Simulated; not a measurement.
Results of a calculation; reference values are marked as such.
Task: The table gives one normalised radial function P(r) = r R(r) of Am in [Rn] 5f6 7s2 7p1 (r in bohr). Level of theory: non-relativistic Kohn-Sham, PBE, spin-polarised, spherical densities, point nucleus; open shells are filled with parallel spins first (spin-orbit coupling, left out, can overturn this in heavy ions); relativity is left out, which matters for an element this heavy (a radial shooting solver on a logarithmic mesh with Libxc functionals).

r           P
0.002343   0.0012
0.003848   0.0031
0.006319   0.0074
0.01038    0.0164
0.01704    0.0314
0.02798    0.0462
0.04595    0.0352
0.07546   -0.0259
0.1239    -0.0630
0.2035     0.0445
0.3341     0.0610
0.5487    -0.1268
0.901      0.0302
1.48       0.2171
2.43      -0.1173
3.99      -0.4847
6.552     -0.3649
10.76     -0.0885
17.67     -0.0051

Which n and l does it have? It may be an empty orbital.

Result: n = 7, l = 1: the number of nodes gives n - l - 1 = 5, the rise at small r (about r^(l+1)) gives l, and the extent must fit the shell. The curve is that of 7p up; the table hardly tells the two spins apart. 7p up: eigenvalue -2.492 eV, 5 radial nodes at r = 0.0634, 0.174, 0.392, 0.860, 2.14 bohr, <r> = 5.25 bohr, 90 % of the charge inside 7.66 bohr.

The run behind this took 0.39 s (wall time) on one thread (processor not recorded).
